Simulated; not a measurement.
Values are calculated unless marked as measured or tabulated.
Pr2+, configuration [Kr] 4d10 4f3 5s2 5p5.75 6p0.25 (fractional occupations, a model configuration).

Code: a radial shooting solver on a logarithmic mesh with Libxc functionals. Model: scalar-relativistic Kohn-Sham, SCAN, spin-polarised, spherical densities, finite nucleus; open shells are filled with parallel spins first (spin-orbit coupling, left out, can overturn this in heavy ions); meta-GGA in the generalised Kohn-Sham scheme; Fermi nuclear charge, rms radius 4.8919 fm.

Energy parts (hartree):
| part | energy |
|---|---|
| total | -9237.6895 |
| kinetic | 9810.8313 |
| electron-nucleus | -22380.6857 |
| Hartree | 3548.7528 |
| exchange-correlation | -216.5879 |

Orbitals (lengths in bohr, moments of r in powers of bohr; r(90%) holds 90 % of the orbital's charge):
| orbital | occ. | eigenvalue (hartree) | <1/r> | <r> | r(90%) | <r^4> |
|---|---|---|---|---|---|---|
| 1s up | 1 | -1539.560 | 64.68 | 0.02410 | 0.0435 | 1.648e-06 |
| 1s down | 1 | -1539.559 | 64.68 | 0.02410 | 0.0435 | 1.648e-06 |
| 2s up | 1 | -248.8536 | 14.95 | 0.1030 | 0.159 | 0.0002697 |
| 2s down | 1 | -248.8526 | 14.95 | 0.1030 | 0.159 | 0.0002697 |
| 2p up | 3 | -222.5739 | 14.11 | 0.09055 | 0.147 | 0.0001984 |
| 2p down | 3 | -222.5729 | 14.11 | 0.09055 | 0.147 | 0.0001984 |
| 3s up | 1 | -54.41434 | 5.446 | 0.2718 | 0.399 | 0.01080 |
| 3s down | 1 | -54.38053 | 5.449 | 0.2717 | 0.399 | 0.01078 |
| 3p up | 3 | -46.02617 | 5.143 | 0.2702 | 0.405 | 0.01133 |
| 3p down | 3 | -45.99122 | 5.146 | 0.2700 | 0.404 | 0.01130 |
| 3d up | 5 | -34.27206 | 4.872 | 0.2476 | 0.387 | 0.009386 |
| 3d down | 5 | -34.24316 | 4.875 | 0.2474 | 0.386 | 0.009352 |
| 4s up | 1 | -11.38341 | 2.261 | 0.6228 | 0.894 | 0.2782 |
| 4s down | 1 | -11.28926 | 2.261 | 0.6227 | 0.893 | 0.2780 |
| 4p up | 3 | -8.62995 | 2.084 | 0.6598 | 0.959 | 0.3666 |
| 4p down | 3 | -8.53270 | 2.085 | 0.6595 | 0.959 | 0.3664 |
| 4d up | 5 | -4.68814 | 1.817 | 0.7285 | 1.10 | 0.6205 |
| 4d down | 5 | -4.58373 | 1.818 | 0.7282 | 1.10 | 0.6237 |
| 4f up | 3 | -0.58252 | 1.211 | 1.115 | 1.96 | 8.017 |
| 5s up | 1 | -2.01450 | 0.8820 | 1.496 | 2.15 | 9.256 |
| 5s down | 1 | -1.95512 | 0.8661 | 1.519 | 2.19 | 9.902 |
| 5p up | 3 | -1.34016 | 0.7532 | 1.729 | 2.52 | 17.32 |
| 5p down | 2.75 | -1.29142 | 0.7406 | 1.752 | 2.55 | 18.21 |
| 6p up | 0.25 | -0.37141 | 0.2748 | 4.559 | 6.49 | 759.8 |

The highest occupied level is 6p up at -10.106 eV. The spin density at the nucleus is 3.187 e/bohr^3 (1s -0.041, 2s -0.241, 3s -5.141, 4s 0.422, 5s 8.188).

Run on one thread of a shared host, so times are rough (Intel(R) Xeon(R) Platinum 8488C): 0.35 s of CPU time, 0.39 s wall, 17 iterations on 2299 mesh points.

Empty levels of this run are not shown, since the potential may be unsettled where no density lies.
